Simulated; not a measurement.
```yaml
crystal:
  periodic: [false, false, false]
  atoms:
    - {symbol: Cl, position_ang: [2.432187, -2.203606, -0.344968]}
    - {symbol: Si, position_ang: [1.221844, -0.873454, 0.649991]}
    - {symbol: Cl, position_ang: [1.871967, -0.800766, 2.598233]}
    - {symbol: C, position_ang: [-0.530809, -1.473667, 0.604196]}
    - {symbol: C, position_ang: [-1.402843, -1.224140, 1.664494]}
    - {symbol: C, position_ang: [-2.733250, -1.606223, 1.590334]}
    - {symbol: C, position_ang: [-3.209529, -2.242872, 0.454000]}
    - {symbol: C, position_ang: [-2.353904, -2.498637, -0.607608]}
    - {symbol: C, position_ang: [-1.024151, -2.116239, -0.532704]}
    - {symbol: C, position_ang: [1.422262, 0.800867, -0.115631]}
    - {symbol: C, position_ang: [2.681562, 1.391250, -0.240190]}
    - {symbol: C, position_ang: [2.819035, 2.646131, -0.807261]}
    - {symbol: C, position_ang: [1.697812, 3.329816, -1.259394]}
    - {symbol: C, position_ang: [0.441831, 2.756181, -1.143032]}
    - {symbol: C, position_ang: [0.304924, 1.498213, -0.573908]}
    - {symbol: H, position_ang: [-1.037009, -0.734811, 2.560651]}
    - {symbol: H, position_ang: [-3.398651, -1.410638, 2.423386]}
    - {symbol: H, position_ang: [-4.249289, -2.544676, 0.397089]}
    - {symbol: H, position_ang: [-2.722460, -3.001549, -1.494285]}
    - {symbol: H, position_ang: [-0.360748, -2.328699, -1.364389]}
    - {symbol: H, position_ang: [3.563546, 0.863766, 0.108421]}
    - {symbol: H, position_ang: [3.801892, 3.094133, -0.898726]}
    - {symbol: H, position_ang: [1.806104, 4.312622, -1.704199]}
    - {symbol: H, position_ang: [-0.434275, 3.287935, -1.496261]}
    - {symbol: H, position_ang: [-0.681447, 1.054861, -0.487336]}
basis:
  gaussian: {orbitals: aug-pcseg-2}
hamiltonian: {xc: {name: HF}, dispersion: d4}
accuracy: high
```

```sh
$ dft run in.yaml --threads 11 --pin off --events-out ev --progress --plain --max-ram 166912MiB --backend cuda --devices 0, --max-vram 75GiB
```

It prints (some lines left out):

```
Functional definition: HF
13419 factors; integrals over basis functions are off by at most 2.9e-8 eV
mean field evaluation 1: about -45390.9628 eV, gradient 6.0e1 eV
mean field evaluation 2: about -45391.5728 eV, gradient 6.0e1 eV
mean field evaluation 4: about -45401.6606 eV, gradient 7.2e0 eV
mean field evaluation 8: about -45401.8251 eV, gradient 1.4e-1 eV
mean field evaluation 16: about -45401.8252 eV, gradient 8.0e-8 eV
mean field -45401.82524126 eV, -1668.4863031540 hartree, gradient 8.0e-8 eV, S^2 0.000000; 0 other end points of the search recorded, 10 dependent functions left out
reference -45401.82524126 eV, -1668.4863031540 hartree; 65, 65 occupied and 857, 857 virtual orbitals, 13419 factors
Total energy: -45405.24712983 eV, -1668.6120552394 hartree
```

Hardware: 11 threads of an AMD EPYC 7R13 on a shared host and a whole NVIDIA H100 80 GB. Wall time 21 s, peak host memory 3.9 GiB.
